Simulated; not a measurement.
## Nudged elastic band run: F₄H₃HfN

input.yaml

```yaml
crystal:
  periodic: [false, false, false]
  atoms:
    - { symbol: Hf, position_ang: [-0.158465, -0.010954, -1.115783] }
    - { symbol: "N", position_ang: [0.187948, 0.012773, 1.323669] }
    - { symbol: F, position_ang: [-0.429313, -0.029588, -3.030916] }
    - { symbol: F, position_ang: [-1.505692, -1.296533, -0.56658] }
    - { symbol: F, position_ang: [-0.520221, 1.858502, -0.73658] }
    - { symbol: H, position_ang: [0.991965, 0.591582, 1.605911] }
    - { symbol: F, position_ang: [1.694159, -0.584691, -1.027141] }
    - { symbol: H, position_ang: [0.363661, -0.925671, 1.710359] }
    - { symbol: H, position_ang: [-0.62404, 0.384481, 1.83706] }
basis:
  gaussian: { orbitals: def2-SVP }
hamiltonian:
  xc: revpbe
  dispersion: d4
neb:
  order_check: false
  images: 7
  f_tol: 0.05
  max_iterations: 60
  spring: { min: 2.0, max: 10.0 }
  final_atoms:
    - { symbol: Hf, position_ang: [-0.2408026, 0.47813904, -0.99532393] }
    - { symbol: "N", position_ang: [0.28717334, -0.57014628, 1.18652441] }
    - { symbol: F, position_ang: [0.01942022, -1.36233438, -1.55663931] }
    - { symbol: F, position_ang: [-1.87168242, 0.88115603, -0.0217178] }
    - { symbol: F, position_ang: [-0.65290314, 1.29590481, -2.69872104] }
    - { symbol: H, position_ang: [1.12270921, -0.15933645, 1.62717765] }
    - { symbol: F, position_ang: [1.34681066, 1.48524221, -0.51026272] }
    - { symbol: H, position_ang: [0.46939214, -1.58052407, 1.1027838] }
    - { symbol: H, position_ang: [-0.4801154, -0.46819992, 1.86617794] }
  initial_path:
    images:
      - { positions_ang: [[-0.158465, -0.010954, -1.115783], [0.187948, 0.012773, 1.323669], [-0.429313, -0.029588, -3.030916], [-1.505692, -1.296533, -0.56658], [-0.520221, 1.858502, -0.73658], [0.991965, 0.591582, 1.605911], [1.694159, -0.584691, -1.027141], [0.363661, -0.925671, 1.710359], [-0.62404, 0.384481, 1.83706]] }
      - { positions_ang: [[-0.27131468, 0.03311171, -1.10192405], [0.19842566, -0.10435849, 1.34184652], [-0.2886003, -0.27015398, -2.84623722], [-1.72851119, -1.04866879, -0.67126854], [-0.57677301, 1.86687212, -0.97690753], [1.053683, 0.50217697, 1.41799717], [1.68276654, -0.22723623, -0.79713861], [0.41345488, -1.03989479, 1.69212973], [-0.48312891, 0.28805246, 1.94150151]] }
      - { positions_ang: [[-0.38416436, 0.07717742, -1.0880651], [0.20890333, -0.22148998, 1.36002405], [-0.1478876, -0.51071995, -2.66155843], [-1.95133038, -0.80080457, -0.77595708], [-0.63332502, 1.87524223, -1.21723506], [1.115401, 0.41277195, 1.23008334], [1.67137408, 0.13021854, -0.56713621], [0.46324875, -1.15411857, 1.67390047], [-0.34221781, 0.19162393, 2.04594302]] }
      - { positions_ang: [[-0.49701404, 0.12124314, -1.07420615], [0.21938099, -0.33862147, 1.37820157], [-0.00717489, -0.75128593, -2.47687965], [-2.17414956, -0.55294036, -0.88064562], [-0.68987703, 1.88361235, -1.45756259], [1.177119, 0.32336692, 1.04216952], [1.65998162, 0.48767331, -0.33713382], [0.51304263, -1.26834236, 1.6556712], [-0.20130672, 0.09519539, 2.15038453]] }
      - { positions_ang: [[-0.60986372, 0.16530885, -1.06034719], [0.22985866, -0.45575296, 1.39637909], [0.13353781, -0.9918519, -2.29220086], [-2.39696875, -0.30507614, -0.98533415], [-0.74642904, 1.89198246, -1.69789012], [1.238837, 0.23396189, 0.85425569], [1.64858916, 0.84512808, -0.10713142], [0.5628365, -1.38256614, 1.63744194], [-0.06039562, -0.00123314, 2.25482604]] }
      - { positions_ang: [[-0.51759844, 0.2435164, -1.04409138], [0.24418733, -0.48435129, 1.34391542], [0.10500841, -1.08447252, -2.10831048], [-2.26564717, -0.0085181, -0.74443007], [-0.72304756, 1.74296305, -1.94809785], [1.20980506, 0.13563731, 1.04748618], [1.57314454, 1.00515661, -0.20791424], [0.53947541, -1.43205562, 1.5037774], [-0.16532557, -0.11797484, 2.15766401]] }
      - { positions_ang: [[-0.42533316, 0.32172394, -1.02783556], [0.258516, -0.51294962, 1.29145175], [0.07647901, -1.17709314, -1.92442009], [-2.13432559, 0.28803995, -0.50352598], [-0.69966609, 1.59394364, -2.19830558], [1.18077311, 0.03731272, 1.24071667], [1.49769991, 1.16518514, -0.30869707], [0.51611432, -1.48154511, 1.37011287], [-0.27025551, -0.23471653, 2.06050199]] }
      - { positions_ang: [[-0.33306788, 0.39993149, -1.01157975], [0.27284467, -0.54154795, 1.23898808], [0.04794962, -1.26971376, -1.7405297], [-2.00300401, 0.58459799, -0.26262189], [-0.67628461, 1.44492422, -2.44851331], [1.15174116, -0.06101187, 1.43394716], [1.42225529, 1.32521367, -0.40947989], [0.49275323, -1.53103459, 1.23644833], [-0.37518546, -0.35145822, 1.96333996]] }
      - { positions_ang: [[-0.2408026, 0.47813904, -0.99532393], [0.28717334, -0.57014628, 1.18652441], [0.01942022, -1.36233438, -1.55663931], [-1.87168242, 0.88115603, -0.0217178], [-0.65290314, 1.29590481, -2.69872104], [1.12270921, -0.15933645, 1.62717765], [1.34681066, 1.48524221, -0.51026272], [0.46939214, -1.58052407, 1.1027838], [-0.4801154, -0.46819992, 1.86617794]] }
```

Run as:

```bash
$ dft run input.yaml --threads 2 --pin off --max-ram 3072MiB --backend cpu --events-out ev --progress --plain --runs-dir out
```

Output, in part (warnings, iteration lines, the closing report on the highest movable image, with atoms numbered from 0):

```
NEB end point (image 0): max|allowed force component| = 2.044e-2 eV/Å (the criterion of neb.relax_end_points is 1.000e-2)
NEB end point (image 8): max|allowed force component| = 4.731e-3 eV/Å (the criterion of neb.relax_end_points is 1.000e-2)
NEB iter   1: max|band force component| = 1.005e1 eV/Å  barrier→ = 2.8158 eV  barrier← = 2.8025 eV  Δτ_max = 0.2000 Å  (262 SCF iters)
NEB iter   2: max|band force component| = 1.861e0 eV/Å  barrier→ = 1.7123 eV  barrier← = 1.6990 eV  Δτ_max = 0.2000 Å  (254 SCF iters)
NEB iter   3: max|band force component| = 2.329e0 eV/Å  barrier→ = 1.4093 eV  barrier← = 1.3960 eV  Δτ_max = 0.1021 Å  (238 SCF iters)
NEB iter   4: max|band force component| = 1.436e0 eV/Å  barrier→ = 1.1500 eV  barrier← = 1.1367 eV  Δτ_max = 0.1016 Å  (236 SCF iters)
NEB iter   5: max|band force component| = 1.453e0 eV/Å  barrier→ = 0.8605 eV  barrier← = 0.8472 eV  Δτ_max = 0.1008 Å  (225 SCF iters)
NEB iter   6: max|band force component| = 1.271e0 eV/Å  barrier→ = 0.6915 eV  barrier← = 0.6782 eV  Δτ_max = 0.0996 Å  (220 SCF iters)
NEB iter   7: max|band force component| = 1.054e0 eV/Å  barrier→ = 0.5350 eV  barrier← = 0.5218 eV  Δτ_max = 0.0992 Å  (211 SCF iters)
NEB iter   8: max|band force component| = 6.499e-1 eV/Å  barrier→ = 0.4160 eV  barrier← = 0.4027 eV  Δτ_max = 0.1978 Å  (203 SCF iters)
NEB iter   9: max|band force component| = 8.873e-1 eV/Å  barrier→ = 0.3243 eV  barrier← = 0.3110 eV  Δτ_max = 0.0982 Å  (216 SCF iters)
NEB iter  10: max|band force component| = 3.042e-1 eV/Å  barrier→ = 0.2892 eV  barrier← = 0.2759 eV  CI = image 4  Δτ_max = 0.0818 Å  (206 SCF iters)
NEB iter  11: max|band force component| = 2.000e-1 eV/Å  barrier→ = 0.2803 eV  barrier← = 0.2670 eV  CI = image 4  Δτ_max = 0.0795 Å  (210 SCF iters)
NEB iter  12: max|band force component| = 1.448e-1 eV/Å  barrier→ = 0.2769 eV  barrier← = 0.2637 eV  CI = image 4  Δτ_max = 0.0533 Å  (202 SCF iters)
NEB iter  13: max|band force component| = 7.561e-2 eV/Å  barrier→ = 0.2765 eV  barrier← = 0.2632 eV  CI = image 4  Δτ_max = 0.0144 Å  (202 SCF iters)
NEB iter  14: max|band force component| = 4.371e-2 eV/Å  barrier→ = 0.2763 eV  barrier← = 0.2630 eV  CI = image 4  Δτ_max = 0.0000 Å  (556 SCF iters)
Total energy: -13711.13940826 eV, -503.8750795095 hartree
Atom 0 at    -0.202463     0.264600    -1.040692 Å, force     0.032984     0.007879    -0.013998 eV/Å
Atom 1 at     0.250772    -0.317008     1.261131 Å, force    -0.001199     0.026657    -0.011050 eV/Å
Atom 2 at     0.101291    -0.950199    -2.506598 Å, force    -0.000605     0.002072     0.001442 eV/Å
Atom 3 at    -1.851961    -0.525681    -0.324809 Å, force    -0.023203    -0.008209     0.010871 eV/Å
Atom 4 at    -0.903082     1.974842    -1.589770 Å, force    -0.000369    -0.001783     0.001827 eV/Å
Atom 5 at     1.204498    -0.050160     1.542542 Å, force     0.019011    -0.009544    -0.004911 eV/Å
Atom 6 at     1.659646     0.795191    -0.689383 Å, force    -0.007942    -0.000493     0.000534 eV/Å
Atom 7 at     0.145910    -1.327786     1.432838 Å, force    -0.003984     0.001213     0.013704 eV/Å
Atom 8 at    -0.404609     0.136102     1.914741 Å, force    -0.014694    -0.017792     0.001580 eV/Å
Dipole moment:     0.223222    -0.304519     1.191873 e Å
```

The forces met the threshold. Another band between the same ends (7 images) ends at a top of the same energy, where a vibrational analysis finds 1 clearly imaginary mode.

Final band:

```
image  path coordinate (Å)  energy (kcal/mol)
    0                 0.00                0.0
    1                 0.99                2.4
    2                 1.59                4.7
    3                 2.08                6.0
    4                 2.55                6.4
    5                 3.03                5.9
    6                 3.54                4.5
    7                 4.18                2.0
    8                 5.33                0.3
```

Time of the run: 3.8 min on 2 threads of Intel(R) Xeon(R) Platinum 8488C (Sapphire Rapids), on a shared host, peak memory 0.19 GiB.
